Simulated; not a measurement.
`Cl[SiH2]C[SiH2]Cl` + H₂O → `OC[SiH2]Cl` + `[SiH3]Cl`  (formal hydrolysis of a C–Si bond)

Gas-phase electronic energies from the program, PBE0-D4/def2-TZVP geometries. CCSD(T)/CBS is the MP2 limit (def2-TZVPP, def2-QZVPP) plus CCSD(T) − MP2 in def2-TZVPP, frozen cores. This one scheme is used for every species. Functionals use def2-TZVPP. HSE06 is defined as in plane-wave codes. Each species was taken in one conformer, which may not be the lowest.

```tsv
level	ΔE (kJ/mol)	difference from CCSD(T)/CBS
LDA (SPW92)	115.6	-14.8
BLYP-D4	111.7	-18.7
r2SCAN0-D4	126.9	-3.5
HSE06-D4	123.9	-6.5
PBE-QIDH	128.9	-1.5
BLYP	101.9	-28.5
r2SCANh	122.8	-7.6
LC-ωPBE	121.5	-8.9
CCSD(T)/def2-SVP	101.7	-28.7
HF/def2-QZVPP	108.7	-21.7
CCSD(T)/CBS	130.4	0
```

Largest T1 diagnostic among the species: 0.010.

From BLYP to BHLYP (50 % exact exchange), in def2-TZVPP and without D4, ΔE moves by +10.4 kJ/mol. The D4 term adds +8.5 kJ/mol with B3LYP and +5.0 kJ/mol with PBE0; it sums over pairs of atoms, weighted by their polarisabilities, and B3LYP, whose exchange is more repulsive, gets the larger term. At CCSD(T), def2-SVP lies −28.7 kJ/mol from the extrapolated value and def2-TZVPP −4.9 kJ/mol.

B3LYP here is the variant with VWN-RPA as its local correlation; programs differ in this.

CCSD(T)/CBS has its own doubt, a few kJ/mol and more with outer-core shells, so smaller differences from it don't rank the levels.

Wall-clock times of runs on species here (3 to 11 atoms): HSE06-D4/def2-TZVPP single point, 1.3 s on 2 threads; PBE0-D4/def2-TZVP vibrational analysis (4 runs), 0.8 s to 2.5 min each on 2 threads, plus one NVIDIA H100 GPU for one of the runs. The processor was Arm Neoverse V1 (where recorded). Some hosts and some GPUs were shared, and the program was a development build.
